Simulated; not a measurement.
B₈C₂. Total charge 0; singlet. Geometry PBE0-D4/def2-SVP.

Cartesian coordinates in Å:
```
B -0.498 -0.005 2.016
B 0.717 -0.115 -2.267
B 1.710 -1.031 -1.442
B 1.656 -1.282 0.081
B -1.611 1.044 0.981
B 0.663 -0.722 1.122
B 0.437 -0.225 -0.575
B -1.081 0.931 -0.549
C -1.611 0.783 2.350
C -0.383 0.621 -1.717
```

The restricted singlet is unstable towards broken spin symmetry in Hartree–Fock (as tested in another run); at HF/STO-3G, HF/6-31G, LDA (SPW92)/def2-TZVP, PBE0-D4/def2-SVP and others this wasn't settled. The structure comes from a short search, and lower isomers may exist.

Task: Estimate the orbital energies around the gap (eV) with HF/STO-3G, HF/6-31G, LDA (SPW92)/def2-TZVP, PBE0-D4/def2-SVP, PBE0-D4/def2-TZVP.

Result: 
```tsv
orbital	HF/STO-3G	HF/6-31G	LDA (SPW92)/def2-TZVP	PBE0-D4/def2-SVP	PBE0-D4/def2-TZVP
HOMO−13	-21.59	-24.47	-16.54	-18.58	-18.65
HOMO−12	-19.01	-21.72	-14.70	-16.55	-16.60
HOMO−11	-15.68	-18.27	-12.19	-13.84	-13.92
HOMO−10	-15.04	-17.71	-11.83	-13.42	-13.46
HOMO−9	-13.64	-16.26	-10.83	-12.31	-12.33
HOMO−8	-12.28	-14.68	-10.15	-11.46	-11.51
HOMO−7	-11.47	-14.07	-9.76	-10.75	-10.70
HOMO−6	-10.87	-13.45	-9.21	-10.53	-10.52
HOMO−5	-10.79	-13.11	-8.71	-10.00	-9.97
HOMO−4	-8.87	-11.40	-8.09	-9.10	-9.08
HOMO−3	-8.12	-10.61	-8.01	-8.76	-8.72
HOMO−2	-8.05	-10.49	-7.58	-8.50	-8.50
HOMO−1	-6.99	-9.60	-6.96	-7.77	-7.75
HOMO	-5.95	-8.65	-6.90	-7.49	-7.46
LUMO	3.37	-0.41	-4.89	-3.93	-3.90
LUMO+1	4.82	0.91	-3.64	-2.64	-2.61
LUMO+2	5.47	1.38	-3.36	-2.34	-2.36
LUMO+3	5.69	1.63	-3.14	-2.12	-2.13
LUMO+4	7.96	3.43	-1.91	-0.71	-0.80
LUMO+5	8.79	3.90	-1.43	-0.13	-0.19
```

Time and hardware: 5 timed runs behind this (inputs of 10 atoms) took 0.2 to 7.5 s of wall time each (median 1.8 s), on 4 threads of Arm Neoverse V1. Among them: PBE0-D4/def2-SVP single point, 1.8 s; PBE0-D4/def2-TZVP single point, 7.5 s. Launch command: `dft run in.yaml --threads 4 --pin off --events-out ev --progress --plain --max-ram 4787MiB`. The times give a sense of scale, and aren't a controlled comparison. The hosts were shared with other jobs. The program was a development build.
